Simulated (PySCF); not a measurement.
H6Cl2Ge2Si, singlet, at a GFN2-xTB geometry, atoms displaced at random by about 0.03 Å a coordinate.

PySCF was given this input:
```python
from pyscf import gto, scf, dft

mol = gto.M(
    atom='''
Cl   -0.090474    2.172010    0.819308
Si   -0.034755    0.354740   -0.232150
Cl   -0.436093    0.763189   -2.144148
Ge    2.058638   -0.638999    0.019262
Ge   -1.874063   -0.999657    0.647252
H     2.858457   -0.754187   -1.264008
H     2.041180   -1.896252    0.677776
H     3.079283    0.229346    0.899822
H    -3.011512   -0.229463    1.175210
H    -2.344752   -1.915586   -0.377348
H    -1.433522   -1.843791    1.725443
''',
    basis='sto-3g',
    charge=0,
    spin=0,
    verbose=4,
)

mf = dft.RKS(mol)
mf.xc = 'r2scan'
mf.kernel()
g = mf.nuc_grad_method()
grad = g.kernel()
```

Problem. Give the nuclear repulsion energy at the level PySCF with R2SCAN/STO-3G, gradient.

Solution. 953.7358 Eh

Problem. Estimate the number of basis functions that R2SCAN/STO-3G, gradient returns for this input.

Solution. 69

Problem. Give the Mulliken (on the basis functions themselves) charges in atom order at the level R2SCAN/STO-3G, gradient.

Solution. Cl1 -0.32, Si2 0.61, Cl3 -0.31, Ge4 0.18, Ge5 0.18, H6 -0.05, H7 -0.06, H8 -0.05, H9 -0.05, H10 -0.06, H11 -0.07

Problem. Predict the dipole moment from R2SCAN/STO-3G, gradient.

Solution. 3.02 D

Problem. Give the total energy at the level R2SCAN/STO-3G, gradient.

Solution. -5306.5022 Eh

Problem. Predict the HOMO energy from R2SCAN/STO-3G, gradient.

Solution. -4.35 eV
